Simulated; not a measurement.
Results of a calculation; reference values are marked as such.
Gd, 64 electrons, occupied as [Xe] 4f7 5d1 6s2 (the NIST ground configuration). Level of theory: Dirac Kohn-Sham, PBE, spin-unpolarised, spherical densities, finite nucleus; open shells fill j = l - 1/2 first; Fermi nuclear charge, rms radius 5.1569 fm (a radial shooting solver on a logarithmic mesh with Libxc functionals).

Normalised radial functions P(r) = r R(r) (large component), r in bohr:

| r | 5p1/2 | 4f7/2 | 5d3/2 |
|---|---|---|---|
| 0.001246 | 0.0038 | 0.0000 | 0.0000 |
| 0.001981 | 0.0067 | 0.0000 | 0.0000 |
| 0.00315 | 0.0123 | 0.0000 | 0.0001 |
| 0.004971 | 0.0227 | 0.0000 | 0.0002 |
| 0.007905 | 0.0430 | 0.0000 | 0.0007 |
| 0.01257 | 0.0798 | 0.0001 | 0.0022 |
| 0.02 | 0.1379 | 0.0004 | 0.0070 |
| 0.0318 | 0.2046 | 0.0020 | 0.0208 |
| 0.05058 | 0.2179 | 0.0095 | 0.0545 |
| 0.08044 | 0.0668 | 0.0404 | 0.1158 |
| 0.1269 | -0.2289 | 0.1401 | 0.1702 |
| 0.2019 | -0.2768 | 0.3879 | 0.1079 |
| 0.321 | 0.2401 | 0.7796 | -0.1296 |
| 0.5106 | 0.4310 | 1.0657 | -0.2595 |
| 0.812 | -0.3881 | 0.9577 | 0.0346 |
| 1.291 | -0.9485 | 0.5907 | 0.4772 |
| 2.054 | -0.5737 | 0.2536 | 0.6232 |
| 3.241 | -0.1333 | 0.0756 | 0.4707 |
| 5.154 | -0.0094 | 0.0137 | 0.2324 |
| 8.197 | -0.0001 | 0.0011 | 0.0631 |
| 13.04 | 0.0000 | 0.0000 | 0.0070 |

5p1/2: eigenvalue -30.195 eV, 3 radial nodes at r = 0.0900, 0.268, 0.676 bohr, <r> = 1.50 bohr, 90 % of the charge inside 2.19 bohr. 4f7/2: eigenvalue -8.074 eV, 0 radial nodes, <r> = 0.875 bohr, 90 % of the charge inside 1.50 bohr. 5d3/2: eigenvalue -2.638 eV, 2 radial nodes at r = 0.256, 0.784 bohr, <r> = 2.80 bohr, 90 % of the charge inside 4.62 bohr.

The run behind this took 0.16 s of wall time on one thread (processor not recorded).
